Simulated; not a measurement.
Task: All-electron atom: the francium ion Fr1.4+ in [Xe] 4f14 5d10 6s1.6 6p6 (fractional occupations, a model configuration). All-electron calculation, Dirac Kohn-Sham, PBE, spin-unpolarised, spherical densities, point nucleus. Program: a radial shooting solver on a logarithmic mesh with Libxc functionals. Some entries of the table are withheld. Estimate them.

| orbital | occ. | eigenvalue (hartree) | <r^2> (bohr^2) | <r> (bohr) |
|---|---|---|---|---|
| 1s1/2 | 2 | -3719.832 | 0.0003051 | 0.01479 |
| 2s1/2 | 2 | -680.0870 | 0.004539 | 0.06144 |
| 2p1/2 | 2 | -654.4243 | 0.003164 | 0.05011 |
| 2p3/2 | 4 | -547.4749 | 0.004337 | 0.05967 |
| 3s1/2 | 2 | -168.0002 | 0.02936 | 0.1598 |
| 3p1/2 | 2 | -156.3942 | 0.02654 | 0.1506 |
| 3p3/2 | 4 | -132.1251 | 0.03276 | 0.1679 |
| 3d3/2 | 4 | -113.4388 | 0.02477 | 0.1453 |
| 3d5/2 | 6 | -108.3843 | 0.02644 | 0.1505 |
| 4s1/2 | 2 | -40.92068 | 0.1383 | 0.3499 |
| 4p1/2 | 2 | -35.79201 | 0.1392 | 0.3495 |
| 4p3/2 | 4 | -29.65270 | 0.1684 | 0.3849 |
| 4d3/2 | 4 | -21.39657 | (1) | 0.3850 |
| 4d5/2 | 6 | -20.25491 | (2) | 0.3960 |
| 4f5/2 | 6 | -9.46311 | 0.1839 | 0.3944 |
| 4f7/2 | 8 | -9.18313 | 0.1891 | 0.4001 |
| 5s1/2 | 2 | -8.48788 | 0.6299 | 0.7504 |
| 5p1/2 | 2 | -6.60742 | 0.7000 | 0.7892 |
| 5p3/2 | 4 | -5.29206 | 0.8537 | 0.8716 |
| 5d3/2 | 4 | -2.58460 | 1.176 | 1.015 |
| 5d5/2 | 6 | -2.40169 | 1.253 | 1.048 |
| 6s1/2 | 1.6 | -1.39167 | 3.428 | 1.750 |
| 6p1/2 | 2 | (3) | 4.560 | 2.011 |
| 6p3/2 | 4 | (4) | 5.805 | 2.269 |

Result: 
(1) 4d3/2 <r^2> (bohr^2): 0.1710
(2) 4d5/2 <r^2> (bohr^2): 0.1807
(3) 6p1/2 eigenvalue (hartree): -0.91514
(4) 6p3/2 eigenvalue (hartree): -0.73730

Run time: the run behind this took 0.2 s of wall time on one thread (processor not recorded).
